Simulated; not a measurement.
The numbers below are computed, except where a source is named.
Isoelectronic series with 40 electrons, each ion in its NIST ground configuration. Code: a radial shooting solver on a logarithmic mesh with Libxc functionals. Model: Dirac Kohn-Sham, PBE, spin-unpolarised, spherical densities, finite nucleus; open shells are shared between the two j in proportion to 2j + 1; Fermi nuclear charge, rms radius of each element as measured or else 0.836 A^(1/3) + 0.57 fm. Total energies (hartree) and mean radii <r> (bohr) (* marks an orbital that is empty in some or all of the ions):

ion    configuration  E (hartree)   4d5/2   4d3/2  5s1/2*
Zr      [Kr] 4d2 5s2  -3598.91413   2.310   2.281   3.728
Cd8+        [Kr] 4d4  -5576.88138   1.024   1.016   1.768
Ba16+       [Kr] 4d4   -8043.8397  0.7075  0.7012   1.214
Gd24+       [Kr] 4d4  -11023.1029  0.5480  0.5419  0.9329
Hf32+       [Kr] 4d4  -14547.7590  0.4490  0.4428  0.7575
Hg40+       [Kr] 4d4  -18662.3940  0.3809  0.3743  0.6355
Ra48+       [Kr] 4d4  -23427.0360  0.3308  0.3239  0.5446
Cm56+       [Kr] 4d4  -28926.0501  0.2923  0.2850  0.4736
Rf64+       [Kr] 4d4  -35278.4364  0.2618  0.2540  0.4159

4d5/2 drops below 5s1/2 between Zr and Cd8+. 4d3/2 drops below 5s1/2 between Zr and Cd8+.

Cost: 9 timed runs behind this took 0.11 to 0.12 s of wall time each (median 0.11 s), on one thread (processor not recorded).
